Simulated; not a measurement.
Two members of one family (Series BH2X), computed with an electronic-structure code in the gas phase. The two geometries come from different levels. Binding counts from free atoms in the multiplicity of their measured ground term, without zero-point energy. A dash marks a value that wasn't run or was left out as unsound. The structures are stationary points that may keep the symmetry of their start. Remarks come from the PBE and PBE0 runs and from stability tests at other levels; not every state was tested. A HOMO above zero means that the electron is unbound at that level and held by the basis, or that self-interaction error raises the level; the energy of removing that electron tells which.

First: BH2(NCS) (singlet, charge 0, B3LYP-D4/def2-TZVP geometry).

```xyz
6

B     0.376   -0.454   -1.007
H     1.503   -0.830   -1.083
H    -0.380   -0.527   -1.924
N    -0.076    0.091    0.202
C    -0.459    0.554    1.229
S    -0.964    1.166    2.583
```

```json
{"level": "PBE-D4/def2-TZVPD", "HOMO (eV)": "-6.41", "LUMO (eV)": "-3.40", "gap (eV)": "3.01", "vertical EA (eV)": "0.83", "binding per atom (eV)": "4.42"}
{"level": "r2SCAN-D4/def2-TZVPD", "HOMO (eV)": "-6.62", "LUMO (eV)": "-3.13", "gap (eV)": "3.49", "vertical EA (eV)": "0.85", "binding per atom (eV)": "4.26"}
{"level": "PBE0-D4/def2-SVP", "HOMO (eV)": "-7.44", "LUMO (eV)": "-2.42", "gap (eV)": "5.02", "vertical EA (eV)": "–", "binding per atom (eV)": "4.30"}
{"level": "PBE0-D4/def2-TZVP", "HOMO (eV)": "-7.49", "LUMO (eV)": "-2.50", "gap (eV)": "5.00", "vertical EA (eV)": "–", "binding per atom (eV)": "4.26"}
{"level": "ωB97X-V/def2-TZVP", "HOMO (eV)": "-9.65", "LUMO (eV)": "-0.39", "gap (eV)": "9.26", "vertical EA (eV)": "–", "binding per atom (eV)": "4.21"}
```

Remarks: HOMO above zero (-1 doublet).

Second: BH2(CCH) (singlet, charge 0, PBE0-D4/def2-TZVP geometry).

```xyz
6

B     0.917   -0.121    0.654
H     1.116    0.648    1.545
H     1.679   -1.017    0.450
C    -0.297    0.040   -0.212
C    -1.276    0.168   -0.911
H    -2.140    0.282   -1.527
```

Estimate the same table for the second.


| level | HOMO (eV) | LUMO (eV) | gap (eV) | vertical EA (eV) | binding per atom (eV) |
| --- | --- | --- | --- | --- | --- |
| PBE-D4/def2-TZVPD | -6.89 | -3.38 | 3.50 | 0.53 | 4.36 |
| r2SCAN-D4/def2-TZVPD | -7.09 | -3.06 | 4.03 | 0.57 | 4.26 |
| PBE0-D4/def2-SVP | -8.04 | -2.33 | 5.71 | – | 4.30 |
| PBE0-D4/def2-TZVP | -8.09 | -2.39 | 5.69 | – | 4.27 |
| ωB97X-V/def2-TZVP | -10.44 | -0.18 | 10.26 | – | 4.22 |

Remarks: HOMO above zero (-1 doublet).

Wall times with 6 atoms in the input: PBE0-D4/def2-SVP single point (2 runs), 0.25 to 0.5 s each; PBE0-D4/def2-TZVP single point (6 runs), 0.55 to 2.8 s each; PBE-D4/def2-TZVPD single point (4 runs), 0.6 to 2.2 s each; PBE0-D4/def2-TZVP relaxation, 1.6 s; wB97X-V/def2-TZVP single point (2 runs), 1.3 to 2.7 s each; r2SCAN-D4/def2-TZVPD single point (4 runs), 1.1 to 4.7 s each; B3LYP-D4/def2-TZVP relaxation, 6.5 s. They ran on 4 threads of Arm Neoverse V2. Launch command: `dft run in.yaml --threads 4 --pin off --events-out ev --progress --plain --max-ram 3916MiB`. This isn't a like-for-like benchmark. The hosts were shared, so the times are rough. The program was a development build.
